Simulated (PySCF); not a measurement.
# Ionisation energy of Bh(89+) by level of theory

Bh(89+) [Ar] (1S) → Bh(90+) [Ne] 3s2 3p5 (2P), as a difference of total energies. Calculation: PySCF 2.14, in an uncontracted even-tempered set (16 s from 36 bohr⁻², ratio 2.5; 13 p from 47 bohr⁻², ratio 2.5; 4 d from 180 bohr⁻², ratio 2.7; 4 f from 280 bohr⁻², ratio 2.7); the spin-free X2C one-electron Hamiltonian (Gaussian nucleus). Correlated levels: outer shells: 1s2 frozen; virtual orbitals above 40 to 60 times the deepest correlated orbital energy dropped. The calculations carry no spin-orbit coupling.

```tsv
method	ionisation energy (eV)
UHF	14538.3
LDA	14536.4
PBE	14538.7
PBE0	14539.2
r2SCAN	14541.6
B2PLYP	14539.6
TPSSh	14539.6
MP2 (outer shells)	14539.9
SCS-MP2 (outer shells)	14539.7
```

A first-order spin-orbit estimate (lowest level to lowest level, LS coupling) adds -629.5 eV.

Breit and QED terms and the two-electron picture change are absent.

For comparison: 13900 ± 300 eV (theoretical estimate listed by NIST; NIST Atomic Spectra Database, ionization energies).
